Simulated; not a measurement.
The geometry has C3v symmetry (within 0.05 Å) and had no frequency check at the DFT level, so a distortion to lower symmetry isn't ruled out.

These are frozen-core CCSD(T)/def2-SVP // PBE0-D3(BJ)/def2-SVP run with values and carry that method's errors.

Input:
```yaml
crystal:
  periodic: [false, false, false]
  atoms:
    - { symbol: Ge, position_ang: [0.604692, 0.60477, 0.60424] }
    - { symbol: Ge, position_ang: [0.62256, -1.516062, -1.532989] }
    - { symbol: Ge, position_ang: [-1.533693, 0.622483, -1.515425] }
    - { symbol: Ge, position_ang: [-1.515461, -1.533116, 0.623788] }
    - { symbol: O, position_ang: [1.559808, -0.4426, -0.459271] }
    - { symbol: O, position_ang: [-0.459165, 1.55982, -0.442836] }
    - { symbol: O, position_ang: [-0.44212, -0.458528, 1.560196] }
    - { symbol: O, position_ang: [-2.451176, -0.455151, -0.437766] }
    - { symbol: O, position_ang: [-0.438622, -2.451193, -0.45415] }
    - { symbol: O, position_ang: [-0.455632, -0.439256, -2.450814] }
    - { symbol: H, position_ang: [1.49795, -2.38413, -2.415093] }
    - { symbol: H, position_ang: [-2.416069, 1.497815, -2.383272] }
    - { symbol: H, position_ang: [-2.383047, -2.415002, 1.499872] }
    - { symbol: C, position_ang: [1.74919, 1.749224, 1.747697] }
    - { symbol: F, position_ang: [2.517956, 2.539542, 1.000814] }
    - { symbol: F, position_ang: [2.539973, 1.003025, 2.516646] }
    - { symbol: F, position_ang: [1.003055, 2.518458, 2.538265] }
basis:
  gaussian: { orbitals: def2-SVP }
correlation:
  method: ccsd_t
```

Output:

```
Functional definition: HF
2713 factors; integrals over basis functions are off by at most 1.1e-3 eV
mean field evaluation 1: about -247261.6504 eV, gradient 8.5e1 eV
mean field evaluation 2: about -247261.7861 eV, gradient 8.5e1 eV
mean field evaluation 4: about -247275.5956 eV, gradient 5.2e0 eV
mean field evaluation 8: about -247275.7076 eV, gradient 4.3e-1 eV
mean field evaluation 16: about -247275.4070 eV, gradient 5.2e0 eV
mean field -247275.70809025 eV, -9087.2146628218 hartree, gradient 7.5e-6 eV, S^2 0.000000; 0 other end points of the search recorded, 0 dependent functions left out
46 core orbitals not correlated
reference -247275.70809025 eV, -9087.2146628218 hartree; 60, 60 occupied and 177, 177 virtual orbitals, 2713 factors
second order -72.20441207 eV of doubles, -0.00000000 eV of singles
cycle   1  -69.44109846 eV  change     2.8e0 eV  update   2.2e-1
cycle   2  -71.44809730 eV  change    -2.0e0 eV  update   6.3e-2
cycle   3  -71.86105069 eV  change   -4.1e-1 eV  update   3.1e-2
cycle   4  -71.81476959 eV  change    4.6e-2 eV  update   6.4e-3
cycle   5  -71.80784595 eV  change    6.9e-3 eV  update   2.9e-3
cycle   6  -71.81099432 eV  change   -3.1e-3 eV  update   8.7e-4
cycle   7  -71.81058329 eV  change    4.1e-4 eV  update   3.3e-4
cycle   8  -71.81021166 eV  change    3.7e-4 eV  update   9.0e-5
cycle   9  -71.81019807 eV  change    1.4e-5 eV  update   2.8e-5
perturbative correction -2.03419949 eV, -0.0747554526 hartree
Total energy: -247349.55248781 eV, -9089.9283943788 hartree
```

Cost: about 3 core-hours (a rough figure).
